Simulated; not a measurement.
Reaction (hydrogenolysis of a C–O bond): `OC(O)(F)O[SiH3]` + H₂ → `OC(O)F` + `O[SiH3]`

Computed with an electronic-structure code on PBE0-D4/def2-TZVP structures; ΔE is electronic, products minus reactants. CCSD(T)/CBS adds triple-zeta CCSD(T) − MP2 to the extrapolated MP2 energy (def2 sets, frozen cores). This one scheme is used for every species. Functionals use def2-TZVPP. B3LYP here is the variant with VWN-RPA as its local correlation; programs differ in this. Each species was taken in one conformer, which may not be the lowest.

| level | ΔE (kJ/mol) |
| --- | --- |
| r2SCAN-D4 | -31.2 |
| PBE0-D4 | -38.9 |
| ωB97X-V | -33.4 |
| ωB97M-V | -33.9 |
| PBE0 | -45.5 |
| B3LYP | -51.6 |
| CCSD(T)/def2-TZVPP | -39.2 |
| HF/CBS(def2) | -50.0 |

(1) What does CCSD(T)/CBS give? (Estimate.)

Largest T1 diagnostic among the species: 0.012.

Answers

(1) The calculation gave: -41.6 kJ/mol. The listed levels differ from it by 10.4, 2.7, 8.2, 7.7, -3.9, -10.0, 2.4, -8.4 kJ/mol.

The D4 term adds +12.1 kJ/mol with B3LYP and +6.7 kJ/mol with PBE0; it sums over pairs of atoms, weighted by their polarisabilities, and B3LYP, whose exchange is more repulsive, gets the larger term. In def2-TZVPP, CCSD(T) changes the Hartree–Fock value by +10.0 kJ/mol (the triples alone add +4.2 kJ/mol) and MP2 changes it by +9.0 kJ/mol.

CCSD(T)/CBS has its own doubt, a few kJ/mol and more with outer-core shells, so smaller differences from it don't rank the levels.

Wall times of runs on species here (2 to 11 atoms): PBE0-D4/def2-TZVPP single point (4 runs), 0.05 to 2.1 s each; CCSD(T)/def2-TZVPP single point (4 runs), 0.1 to 76 s each. They ran on 2 to 4 threads of Arm Neoverse V1 or Intel Xeon 6975P-C (where recorded). Some hosts were shared with other jobs. The program was a development build.
